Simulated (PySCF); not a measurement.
Compound: 8-methylisoquinoline, C10H9N.
Bonds: C1–C2, C2–C3 (aromatic), C3–C4 (aromatic), C4–C5 (aromatic), C5–C6 (aromatic), C6–C7 (aromatic), C7–C8 (aromatic), C8–N9 (aromatic), N9–C10 (aromatic), C10–C11 (aromatic), C2–C11 (aromatic), C6–C11 (aromatic). Hydrogens: H12, H13, H14 on C1; H15 on C3; H16 on C4; H17 on C5; H18 on C7; H19 on C8; H20 on C10.

Method: PBE0-D3(BJ)/def2-SVP geometry optimisation, gas phase (PySCF 2.14.0); density fitting, grid level 1; the optimiser is geomeTRIC in internal coordinates, started from a GFN2-xTB structure with every atom displaced at random (about 0.01 Å).

Step 0: E = -11984.5070 eV
```
atom  x, y, z in Å  |  force x, y, z in eV/Å
C1     -2.2228   -1.3623    0.2686   -1.815   2.024   0.156
C2     -1.2983   -0.1918    0.1329   -0.452  -0.096   0.056
C3     -1.7749    1.1014    0.1207    1.980   0.239  -0.107
C4     -0.8506    2.2001    0.0016   -3.401   0.099   0.259
C5      0.4595    1.9970   -0.1200    1.935   0.753  -0.115
C6      0.9834    0.7001   -0.1110    0.558  -1.117   0.035
C7      2.3775    0.4255   -0.2256   -0.884   0.225   0.004
C8      2.8144   -0.8650   -0.2209   -1.051  -0.403   0.338
N9      1.9730   -1.9144   -0.0789    0.374  -0.365  -0.202
C10     0.6918   -1.6992    0.0202   -0.078   0.197   0.070
C11     0.0966   -0.4141    0.0244    0.654   0.551  -0.229
H12    -2.0090   -1.9262    1.1572    0.133  -0.635   0.692
H13    -3.2946   -0.9656    0.3374    1.197  -0.601   0.043
H14    -2.1938   -1.9885   -0.5960    0.148  -0.858  -0.856
H15    -2.8194    1.2805    0.2194   -1.030   0.254   0.066
H16    -1.2944    3.2116    0.0143    0.349  -0.267  -0.041
H17     1.1419    2.8515   -0.2063   -0.014  -0.137  -0.020
H18     3.0567    1.2523   -0.3154    0.518   0.503  -0.098
H19     3.8462   -1.1291   -0.2981    1.027  -0.071  -0.114
H20     0.0536   -2.5755    0.1061   -0.147  -0.295   0.064
```

Step 1: E = -11984.6938 eV
```
atom  x, y, z in Å  |  force x, y, z in eV/Å
C1     -2.2488   -1.3395    0.2863    0.185  -0.422   0.075
C2     -1.3033   -0.1896    0.1296    0.129   0.122   0.063
C3     -1.7619    1.1119    0.1069   -0.489   0.016  -0.086
C4     -0.8961    2.2145   -0.0484    0.607  -0.125   0.108
C5      0.4693    2.0214   -0.1268   -0.431  -0.081  -0.074
C6      0.9934    0.7040   -0.1025   -0.023   0.117   0.008
C7      2.3783    0.4271   -0.1844    0.076  -0.001   0.043
C8      2.8053   -0.8801   -0.1744    0.242   0.023  -0.025
N9      1.9714   -1.9383   -0.1099   -0.049  -0.035   0.025
C10     0.6848   -1.7023   -0.0220    0.012  -0.047  -0.002
C11     0.1048   -0.4051    0.0056   -0.088  -0.065  -0.028
H12    -1.8953   -2.0512    1.0544    0.064   0.047  -0.160
H13    -3.2306   -1.0099    0.6415   -0.185   0.128  -0.250
H14    -2.3508   -1.9111   -0.6624   -0.104   0.182   0.306
H15    -2.8444    1.2925    0.1922    0.246  -0.028   0.003
H16    -1.2966    3.2269   -0.0835   -0.115   0.077   0.011
H17     1.1501    2.8655   -0.2304    0.074   0.084   0.007
H18     3.0959    1.2515   -0.2416   -0.032  -0.059  -0.029
H19     3.8782   -1.1165   -0.2234   -0.141   0.040  -0.013
H20     0.0329   -2.5833    0.0237    0.021   0.030   0.018
```

Question: Estimate the geometry and energy of step 2. (The exact step hangs on the optimiser's Hessian estimate; all steps are aligned on step 1, rigid shifts and turns removed.)

Answer: E = -11984.7130 eV, largest force 0.222 eV/Å
```
atom  x, y, z in Å  |  force x, y, z in eV/Å
C1     -2.2586   -1.3346    0.2747    0.072  -0.156   0.128
C2     -1.2982   -0.1919    0.1352   -0.138  -0.009   0.012
C3     -1.7740    1.1041    0.1086    0.219  -0.031   0.006
C4     -0.8919    2.1990   -0.0258    0.034   0.219  -0.018
C5      0.4672    2.0173   -0.1267   -0.102  -0.061   0.012
C6      0.9979    0.7037   -0.1024    0.024  -0.061  -0.006
C7      2.3832    0.4243   -0.1993    0.060   0.074  -0.006
C8      2.8212   -0.8790   -0.1842   -0.102   0.035   0.003
N9      1.9868   -1.9363   -0.0869   -0.014  -0.034   0.004
C10     0.7001   -1.7019    0.0099    0.006  -0.025   0.003
C11     0.1115   -0.4074    0.0204   -0.046   0.009  -0.034
H12    -1.9330   -2.0489    1.0479    0.005   0.013  -0.031
H13    -3.2552   -0.9764    0.5694    0.009   0.012  -0.111
H14    -2.3536   -1.9024   -0.6659   -0.022   0.013   0.013
H15    -2.8496    1.2848    0.1953    0.055   0.002  -0.001
H16    -1.3011    3.2120   -0.0471   -0.021   0.007   0.004
H17     1.1446    2.8685   -0.2294   -0.012  -0.007   0.012
H18     3.0963    1.2476   -0.2859    0.004   0.010  -0.008
H19     3.8897   -1.1102   -0.2567   -0.021   0.000   0.001
H20     0.0534   -2.5839    0.0795   -0.012  -0.007   0.016
```

The energy changes by -0.0191 eV. The first-order estimate −F·Δx gives -0.0395 eV and the mean of the old and new forces, exact on a quadratic surface, -0.0185 eV. The step makes an angle of 78° with the force vector and moves no atom by more than 0.083 Å.

What follows is the cost of the whole optimisation. Time: 2.1 min of wall time; peak memory 0.88 GiB. Hardware: an AMD EPYC 9R45 with one thread, shared host.
